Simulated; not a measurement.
Trend from Mn to Bh: ionisation energy by Delta-SCF between NIST ground configurations, and size. Calculated with a radial shooting solver on a logarithmic mesh with Libxc functionals: Dirac Kohn-Sham, BLYP, spin-unpolarised, spherical densities, point nucleus; open shells fill j = l - 1/2 first.

species      configuration  configuration of the ion  IE (eV)  NIST (eV)       kind  -e(HOMO) (eV)  r at 0.001 e/bohr^3 (bohr)
Mn            [Ar] 3d5 4s2              [Ar] 3d5 4s1    8.396      7.434       exp.  5.019 (4s1/2)                        4.54
Tc            [Kr] 4d5 5s2              [Kr] 4d5 5s1    8.105      7.119       exp.  4.941 (5s1/2)                        4.76
Re       [Xe] 4f14 5d5 6s2         [Xe] 4f14 5d5 6s1    9.105      7.834       exp.  4.661 (5d5/2)                        4.71
Bh       [Rn] 5f14 6d5 7s2         [Rn] 5f14 6d4 7s2    7.307        7.7  semi-emp.  3.276 (6d5/2)                        4.73

Reference values: NIST Atomic Spectra Database (exp. = measured, semi-emp. = semi-empirical, theory = theoretical value adopted there). Spin polarisation and multiplet splitting are left out, so open shells lie too high by an amount that depends on their filling.

Beside tabulated values, note that spin-unpolarised runs miss the spin-polarisation part of the exchange energy of open shells.

Timing: 8 timed runs behind this needed 0.14 to 0.32 s of wall time each (median 0.22 s), on one thread (processor not recorded).
